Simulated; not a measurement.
Starting geometry of a relaxation: SiF2(OH)2, start shape: trigonal monopyramidal, second arrangement of the ligands; pre-relaxed with PBE0/def2-TZVP. The geometry shown is the pre-relaxed one.

```xyz
7

Si    -0.1754     0.0000    -0.3200
O     -0.2792     0.0000     1.2934
H     -1.1382     0.0000     1.7170
O      1.3758     0.0000    -0.7482
H      2.0372     0.0000    -0.0559
F     -0.9102     1.2502    -0.9432
F     -0.9102    -1.2502    -0.9432
```
Charge 0, spin multiplicity 1.

Level of theory: frozen-core MP2/def2-TZVP, restricted.

After 6 energy evaluations the energy has fallen by 0.003 eV and the intended bonds are there, in a shape that is tetrahedral. The end point (Cs): first-order saddle, 133i cm⁻¹. The lowest imaginary mode moves mainly H5, H3. The symmetry of the start probably held the run here.
Pushed off the saddle, the structure relaxes by a further 0.006 eV and now the bonds are those of the previous point, in a shape that is tetrahedral (now against before: another conformation, F–Si–O–H torsions 43/74/84/161° against 58/122°). The end point (C1): minimum.

Final geometry:
Bond lengths (Å): Si1–O2 1.623, Si1–O4 1.615, Si1–F6 1.578, Si1–F7 1.586, O2–H3 0.962, O4–H5 0.962; angles (°): O2–Si1–O4 109.8, O2–Si1–F6 112.5, O2–Si1–F7 109.5, O4–Si1–F6 107.0, O4–Si1–F7 112.4, F6–Si1–F7 105.6, Si1–O2–H3 118.7, Si1–O4–H5 118.1.

Bonds are judged by distance (1.2 times the sum of covalent radii, 1.32 for bridging hydrogen, 1.5 where pieces are held stiffly; atoms across a flat four-ring of two O, N, S or halogen bridges, and doubly bridged s-block atoms, are not joined).
